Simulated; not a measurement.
Gas-phase electronic energies from the program, PBE0-D4/def2-TZVP geometries. CBS: MP2 limit from def2 TZ/QZ plus the TZ coupled-cluster correction, frozen cores. This one scheme is used for every species. Functionals use def2-TZVPP. B3LYP here is the variant with VWN-RPA as its local correlation; programs differ in this. One conformer a species, not always the lowest.

`C=C[Si](O)(Cl)O[SiH3]` + NH₃ → `C=C[Si](N)(O)Cl` + `O[SiH3]`  (ligand exchange at the Si–O bond)

Task: Is it downhill or uphill in electronic energy at CCSD(T)/CBS, and by how much? (Estimate.)

Result: Computed: Uphill: ΔE = +16.8 kcal/mol.

Task: What do these levels give: B3LYP, SCS-MP2/def2-TZVPP, CCSD/def2-TZVPP, MP2/def2-QZVPP, MP2/CBS(def2), CCSD/CBS(def2)? (Estimate.)

Result: Computed: B3LYP 15.8, SCS-MP2/def2-TZVPP 16.9, CCSD/def2-TZVPP 16.9, MP2/def2-QZVPP 16.7, MP2/CBS(def2) 16.6, CCSD/CBS(def2) 17.0 kcal/mol.

Largest T1 diagnostic among the species: 0.011.

From PBE to PBE0 (25 % exact exchange), in def2-TZVPP and without D4, ΔE moves by +0.7 kcal/mol. The D4 term adds +1.5 kcal/mol with B3LYP and +1.0 kcal/mol with PBE0; it sums over pairs of atoms, weighted by their polarisabilities, and B3LYP, whose exchange is more repulsive, gets the larger term.

Wall-clock times of runs on species here (4 to 14 atoms): PBE0-D4/def2-TZVPP single point (4 runs), 0.46 to 2.6 s each on 2 threads, plus one NVIDIA H100 GPU for 2 of the runs; PBE0-D4/def2-TZVP vibrational analysis (2 runs), 7.5 to 22 s each on 2 threads. The processor was AMD EPYC 7R13 (where recorded). Some hosts and some GPUs were shared with other jobs. The program was a development build.
